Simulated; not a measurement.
Reactions of AlFGeH4, SMILES `[F][AlH][GeH3]`.

Computed with an electronic-structure code on PBE0-D4/def2-TZVP structures; ΔE is electronic, products minus reactants. CBS: MP2 limit from def2 TZ/QZ plus the TZ coupled-cluster correction, frozen cores. This one scheme is used for every species. For Br, Ge outer-core shells are correlated without core-valence functions, which leaves a few kJ/mol of doubt a bond. Scalar relativity is left out up to krypton. One conformer a species, not always the lowest.

| reaction | MP2/CBS(def2) (kJ/mol) | CCSD(T)/CBS(def2) (kJ/mol) |
| --- | --- | --- |
| `[F][AlH][GeH3]` + `BCC=N` → `B[CH]([GeH3])C=N` + `[F][AlH2]` | 3 | 14 |
| `[F][AlH][GeH3]` + `CCN` → `CC[NH][GeH3]` + `[F][AlH2]` | 21 | 29 |
| `[F][AlH][GeH3]` + `S[SiH2]Cl` → `Cl[SiH2][S][GeH3]` + `[F][AlH2]` | -30 | -20 |
| `[F][AlH][GeH3]` + `CO[SiH2]S` → `CO[SiH2][S][GeH3]` + `[F][AlH2]` | -35 | -25 |
| `[F][AlH][GeH3]` + `CNC` → `C[N](C)[AlH][F]` + GeH₄ | -76 | -69 |
| `[F][AlH][GeH3]` + `CN[SiH3]` → `C[N]([SiH3])[AlH][F]` + GeH₄ | -82 | -75 |
| `[F][AlH][GeH3]` + `FCC(F)Br` → `[F][AlH][Br]` + `FC[CH](F)[GeH3]` | -174 | -165 |
| `[F][AlH][GeH3]` + `[CH3][Al]([OH])[F]` → `[CH3][Al]([F])[O][GeH3]` + `[F][AlH2]` | -9 | -5 |
| `[F][AlH][GeH3]` + `N[SiH2]S` → `N[SiH2][S][GeH3]` + `[F][AlH2]` | -34 | -24 |

Largest T1 diagnostic: 0.013, for `[F][AlH][GeH3]`.

Wall-clock times of runs on species here: PBE0-D4/def2-TZVP vibrational analysis (16 runs), 3 s to 6.4 min each. They ran on 2 to 4 threads of various AMD EPYC and Arm Neoverse processors (where recorded), plus one NVIDIA H100 GPU for 2 of the runs. Some shared hosts and GPUs; development build.
